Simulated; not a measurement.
Program: an electronic-structure code.

input.yaml

```yaml
accuracy: low
crystal:
  lattice:
    - [6.738664, 0.0, 0.0]
    - [0.0, 6.738664, 0.0]
    - [0.0, 0.0, 6.738664]
  atoms:
    - { symbol: F, position: [0.66583274, 0.36533775, 0.62102772] }
    - { symbol: H, position: [0.53962205, 0.36194191, 0.55272066] }
    - { symbol: F, position: [0.9097541, 0.12365557, 0.67351675] }
    - { symbol: H, position: [0.80451926, 0.04980107, 0.62109467] }
    - { symbol: F, position: [0.36280373, 0.81016776, 1.08809119] }
    - { symbol: H, position: [0.33076269, 0.89363864, 0.97739346] }
    - { symbol: F, position: [0.26123933, 0.29648477, 0.06727909] }
    - { symbol: H, position: [0.21057576, 0.39951915, -0.02465658] }
    - { symbol: F, position: [0.34362191, 0.754612, 0.61609747] }
    - { symbol: H, position: [0.21867972, 0.77194667, 0.53493451] }
    - { symbol: F, position: [0.82938686, 0.5247601, 1.26493581] }
    - { symbol: H, position: [0.8197591, 0.4117599, 1.3627507] }
    - { symbol: F, position: [0.04992839, 0.81261111, 0.38514385] }
    - { symbol: H, position: [-0.0312362, 0.69442568, 0.34737898] }
    - { symbol: F, position: [0.09325293, 0.64048851, 0.8282749] }
    - { symbol: H, position: [-0.04210837, 0.63890034, 0.87632682] }
    - { symbol: F, position: [0.29821248, 0.41626418, 0.48243876] }
    - { symbol: H, position: [0.33096379, 0.4063649, 0.35301982] }
    - { symbol: F, position: [0.65400741, 0.86739463, 0.51625678] }
    - { symbol: H, position: [0.53522779, 0.81894861, 0.51375368] }
basis:
  ecutwfc: 420.0
kpoints:
  mp_grid: { grid: [1, 1, 1] }
hamiltonian:
  xc: pbe
  dispersion: d3bj
scf:
  occupations: { method: fermi_dirac, width: 0.02 }
  lower_state_search: "off"
  max_iter: 54
md:
  timestep: 0.5
  n_steps: 25
  ensemble: nve
  temperature: 1000.0
  initial_velocities: maxwell_boltzmann
  seed: 810750
  temperature_schedule: [{ n_steps: 10, end_temperature: 100.0 }]
```

Run as:

```bash
$ dft run input.yaml --threads 1 --pin off --max-ram 3072MiB --backend cpu --events-out ev --progress --plain --runs-dir out
```

What happens when this is run?

The program refused the input.

```
Error: invalid value for `md.temperature_schedule`: only applies to ensemble: nvt_langevin, nvt_nose_hoover or npt_langevin, whose set-point it moves — drop it or switch ensemble
```

Run time: the PBE-D3(BJ) dynamics run behind this (20 atoms in its input) lasted 0.04 s of wall time on one thread of Arm Neoverse V2, with a peak memory of 0.089 GiB. The host was shared, and the program was a development build.
